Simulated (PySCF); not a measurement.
Isomers of C11H12, one GFN2-xTB conformer each. Single-point energies are computed at PBE0/pcSseg-1 (PySCF, gas phase, no added dispersion term), electronic only.

Question: Rank them by PBE0/pcSseg-1 energy, lowest first (kJ/mol).
A. `[CH2:1]=[CH:2][CH2:3]/[CH:4]=[CH:5]\[c:6]1[cH:7][cH:8][cH:9][cH:10][cH:11]1` with C1–C2–C3–C4 -120°, C2–C3–C4–C5 -113°, C4–C5–C6–C7 48°
B. `[CH:1]#[C:2][c:3]1[cH:4][c:5]([CH3:6])[cH:7][cH:8][c:9]1[CH2:10][CH3:11]` with C8–C9–C10–C11 98°
C. `[CH2:1]=[C:2]1[CH2:3][CH2:4][C@H:5]1[c:6]1[cH:7][cH:8][cH:9][cH:10][cH:11]1` with C4–C5–C6–C7 -118°
D. `C=CC#C/C=C/C#CC(C)C`
E. `[CH2:1]=[CH:2][CH2:3][C@@:4]12[CH:5]=[CH:6][C@H:7]3[CH:8]=[CH:9][C@@H:10]1[C@@H:11]23` with C1–C2–C3–C4 124°, C2–C3–C4–C5 -63°, C3–C4–C5–C6 -152°, C5–C6–C7–C8 -91°, C6–C7–C8–C9 91°, C8–C9–C10–C11 7°
F. `[CH2:1]=[CH:2][c:3]1[cH:4][cH:5][cH:6][c:7]([C:8](=[CH2:9])[CH3:10])[cH:11]1` with C1–C2–C3–C4 -172°, C6–C7–C8–C9 142°

Answer: F (0.0), A (21.6), C (23.4), B (52.2), E (164.1), D (330.5).

As drawn, the lowest has an aromatic ring, which the highest lacks; the highest has a C≡C bond, which the lowest lacks. Neighbours about 10 kJ/mol apart or less (C=CC/C=C\c1ccccc1 and C=C1CC[C@H]1c1ccccc1) can change places with a better method, another conformer or zero-point energy. GFN2-xTB itself gives, in the same order: 31.6, 59.3, 0.0, 38.4, 100.2, 311.0. GFN2-xTB puts C=C1CC[C@H]1c1ccccc1 lowest instead; measured from each level's own lowest isomer, the values differ by up to 63.9 kJ/mol (C=CC[C@@]12C=C[C@H]3C=C[C@@H]1[C@H]32: 100.2 against 164.1).

Which frontier levels, dipoles and rotational constants go with these structures?

| SMILES | HOMO (eV, PBE0/pcSseg-1) | LUMO (eV) | dipole (D) | A, B, C (MHz) |
| --- | --- | --- | --- | --- |
| C=Cc1cccc(C(=C)C)c1 | -6.54 | -1.07 | 0.47 | 1873, 780.9, 572.6 |
| C=CC/C=C\c1ccccc1 | -6.66 | -0.78 | 0.25 | 2656, 570.9, 494.0 |
| C=C1CC[C@H]1c1ccccc1 | -6.85 | -0.18 | 0.49 | 2446, 717.5, 688.7 |
| C#Cc1cc(C)ccc1CC | -6.65 | -0.91 | 0.70 | 1803, 850.6, 612.9 |
| C=CC[C@@]12C=C[C@H]3C=C[C@@H]1[C@H]32 | -6.42 | 0.01 | 0.26 | 2672, 807.7, 752.6 |
| C=CC#C/C=C/C#CC(C)C | -6.12 | -1.82 | 0.88 | 4926, 265.9, 256.4 |

As an exercise, what shares would exp(−E/RT) give at 1000 K from these electronic energies alone (no entropy, no degeneracies)?

RT = 8.314 kJ/mol: C=Cc1cccc(C(=C)C)c1 88.0 %, C=CC/C=C\c1ccccc1 6.5 %, C=C1CC[C@H]1c1ccccc1 5.3 %, C#Cc1cc(C)ccc1CC 0.2 %, C=CC[C@@]12C=C[C@H]3C=C[C@@H]1[C@H]32 under 0.1 %, C=CC#C/C=C/C#CC(C)C under 0.1 %.

Timing: 6 timed runs behind this (PBE0/pcSseg-1 NMR shielding; inputs of 23 atoms) took 48 to 89 s of wall time each (median 53 s), on one thread of Arm Neoverse V2 (where recorded). Some hosts were shared with other jobs.
